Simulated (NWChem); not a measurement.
```json
[
 {"": "A", "SMILES": "O[Si@@]1(Cl)C=NC1", "formula": "C2H4ClNOSi", "geometry optimised at": "B3LYP/6-31G* (spherical d)"},
 {"": "B", "SMILES": "Cl[Si@@H](CC#N)O", "formula": "C2H4ClNOSi", "geometry optimised at": "B3LYP/6-31G* (spherical d)"},
 {"": "C", "SMILES": "N#C/N=C\\[SiH2]N", "formula": "C2H5N3Si", "geometry optimised at": "B3LYP/6-31G* (spherical d)"},
 {"": "D", "SMILES": "C(=N\\C=O)/[SiH2]Cl", "formula": "C2H4ClNOSi", "geometry optimised at": "B3LYP/6-31G* (spherical d)"}
]
```

Task: Rank by dipole moment, lowest first, as NWChem gives it at CAM-B3LYP/def2-TZVP. Flexible species stand in one conformer each, which need not be the lowest.

Result: A (1.88 D), D (2.75 D), B (3.37 D), C (3.98 D)
